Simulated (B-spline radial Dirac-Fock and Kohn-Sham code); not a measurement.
**Hs²⁺: non-radiative channels of the 4d3/2 vacancy**

System: the Hs²⁺ ion, 1s2 2s2 2p6 3s2 3p6 3d10 4s2 4p6 4d10 4f14 5s2 5p6 5d10 5f14 6s2 6p6 6d5 7s1 (predicted ground configuration).

The run's input, task.json:

```json
{"items": [{
  "Z": 108,
  "q": 2,
  "cfg": [[1, 0, 2], [2, 0, 2], [2, 1, 6], [3, 0, 2], [3, 1, 6], [3, 2, 10], [4, 0, 2], [4, 1, 6], [4, 2, 10], [4, 3, 14], [5, 0, 2], [5, 1, 6], [5, 2, 10], [5, 3, 14], [6, 0, 2], [6, 1, 6], [6, 2, 5], [7, 0, 1]],
  "A": 269,
  "rrms": 5.9666,
  "do": ["binding", "quiet", "decay"],
  "holes": ["K", "L1", "L2", "L3", "M1", "M2", "M3", "M4", "M5", "N1", "N2", "N3", "N4", "N5", "N6", "N7"]
}]}
```

Command: `python xray_run.py task.json out`

These are calculated numbers from a radial B-spline solver; the model is independent-particle radiative and Coulomb Auger rates from relativistic LDA hole-state orbitals, with Dirac-Fock energies. Kinetic energies are configuration averages from the vacuum level; the two-hole energies are estimated from single-hole states.

| transition | kinetic energy (eV) | width (meV) | share (%) |
| --- | --- | --- | --- |
| N4-N6O3 | 125.6 | 924 | 14.5 |
| N4-N6O4 | 278.3 | 945 | 14.8 |
| N4-N6O5 | 302.5 | 968 | 15.2 |
| N4-N7O4 | 306.1 | 978 | 15.3 |
| N4-N6P1 | – | 210 | 3.3 |
| N4-N6P2 | 459.9 | 182 | 2.9 |
| N4-N6O7 | 487.4 | 140 | 2.2 |
| N4-N6P3 | 493.5 | 147 | 2.3 |
| N4-O4O5 | 923.5 | 183 | 2.9 |
| N4-O4O7 | 1106.9 | 174 | 2.7 |

A dash stands for an energy that rests on an unreliable hole state.

Coster-Kronig rates are the weakest part of this model and often come out 1.5 to 2.5 times too large. The listed channels hold 76 % of the non-radiative rate. Summed by principal shells, of 6.38 eV in all: NNO 68.4 %, NOO 17.3 %, NNP 11.9 %, NOP 2.0 %, NNQ 0.3 %.
